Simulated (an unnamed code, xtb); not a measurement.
## Relative energy of two structures of AlFH3PSn

Structure X is a singlet given by its coordinates and structure Y is a singlet given by its coordinates. Both are isolated molecules in the gas phase, relaxed with r2SCAN-D4/def2-SVP.

X (Å):

```xyz
7

Al   -0.5217    1.7282    1.0327
F     0.2710    1.8329   -0.4406
P    -2.8448    1.5496    0.7068
Sn   -2.2938   -0.5766    1.8766
H    -0.5475   -0.1316    1.2518
H     0.2030    2.3010    2.3171
H    -3.7490    2.1175    1.6470
```

Close contacts (Å): Al1–F2 1.68, Al1–P3 2.35, Al1–Sn4 3.03, P3–Sn4 2.49, Al1–H5 1.87, Al1–H6 1.58, P3–H7 1.42, Sn4–H5 1.91.

Y (Å):

```xyz
7

Al   -1.0028    1.4430   -0.0811
F    -1.7522    0.1444   -0.8114
P    -1.9201    2.2424    1.8464
Sn   -1.6656    0.4091    3.5535
H     0.2470    2.0673   -0.8173
H    -0.9494    3.2053    2.2523
H    -2.4539   -0.6958    2.4012
```

Close contacts (Å): Al1–F2 1.67, Al1–P3 2.28, P3–Sn4 2.52, Al1–H5 1.58, P3–H6 1.43, Sn4–H7 1.78.

Energies in hartree; the thermal terms are from r2SCAN-D4/def2-SVP harmonic frequencies (ideal gas, rigid rotor, one conformer each, 400 K, 1 atm) and include the zero-point energy:

|  | X | Y |
| --- | --- | --- |
| E, CCSD(T)/def2-SVP | −897.529674 | −897.522774 |
| E, MP2/def2-SVP | −897.471912 | −897.465845 |
| E, MP2/def2-TZVPP | −898.146821 | −898.139295 |
| zero-point energy | 0.026009 | 0.025292 |
| H(400 K) − E | 0.037800 | 0.037771 |
| G(400 K) − E | −0.021015 | −0.024294 |

Task: Correct the CCSD(T) difference for the basis set by the MP2 change, then work out ΔE, ΔE₀, ΔH and ΔG for X → Y in kJ/mol (1 Eh = 2625.50 kJ/mol) and the equilibrium ratio [Y]/[X].

Result: 1. Differences Y − X: CCSD(T) +0.006900, MP2 in the small set +0.006067, MP2 in the large set +0.007526 Eh.
2. ΔE = +0.006900 + (+0.007526 − (+0.006067)) = +0.008359 Eh = +21.95 kJ/mol.
3. ΔE₀ = ΔE + ΔZPE = +0.008359 + (−0.000717) Eh = +20.06 kJ/mol.
4. ΔH = ΔE + (−0.000029) Eh = +21.87 kJ/mol.
5. ΔG = ΔE + (−0.003279) Eh = +13.34 kJ/mol, so ΔS = (ΔH − ΔG)/T = +21.3 J/(mol K).
6. kT = 1.2667 mEh, so K = [Y]/[X] = exp(−ΔG/kT) = exp(−4.01) ≈ 0.018.

Structure X is favoured at this temperature. An error of 4 kJ/mol in ΔG would change K by a factor of 3.3. HF/def2-SVP gave ΔE the other sign. Mirror images and further conformers aren't counted.

Other levels gave ΔE = +25.2 (r2SCAN-D4/def2-SVP); −6.1 (HF/def2-SVP); +15.9 (MP2/def2-SVP); +18.1 (CCSD(T)/def2-SVP) kJ/mol. The correlated steps freeze 15 core orbitals; the filled d shell of Sn is correlated, in a basis made for valence electrons. Atoms past krypton carry core potentials in the def2 sets, without spin–orbit terms. Programs: unnamed code.

The unnamed code was a development build.
